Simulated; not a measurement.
The numbers below are computed, except where a source is named.
Task: These are the eigenvalues of the occupied orbitals of an atom or ion with whole-number occupations (eV). Level of theory: Dirac Kohn-Sham, PBE, spin-unpolarised, spherical densities, finite nucleus; Fermi nuclear charge, rms radius of each element as measured or else 0.836 A^(1/3) + 0.57 fm (a radial shooting solver on a logarithmic mesh with Libxc functionals).

orbital  eigenvalue
1s1/2     -103912.5
2s1/2     -19088.83
2p1/2     -18393.97
2p3/2     -15319.02
3s1/2     -4743.483
3p1/2     -4424.926
3p3/2     -3725.004
3d3/2     -3207.119
3d5/2     -3061.953
4s1/2     -1172.738
4p1/2     -1030.654
4p3/2     -852.4810
4d3/2     -622.4342
4d5/2     -589.3308
4f5/2     -288.2405
4f7/2     -280.0100
5s1/2     -253.4234
5p1/2     -200.5162
5p3/2     -161.4449
5d3/2      -84.4669
5d5/2      -78.9158
6s1/2      -46.9357
6p1/2      -32.8662
6p3/2      -27.0965

Which element is it, and in what charge state? The configuration may be excited. Open shells, if any, are shared by 2j + 1.

Result: Z = 88, radium, charge +2: Ra2+ in [Rn]. The list shows which subshells hold electrons but not how many an open one holds; the 1s level, -3818.7 hartree, gives Z - s = 87.4 by -(Z - s)^2/2, which with screening and relativity narrows Z to a few neighbours, and the depths of the outer levels then fix element, charge and occupations together.

Cost: the run behind this took 0.23 s of wall time on one thread of Arm Neoverse N1. The host was shared with other jobs.
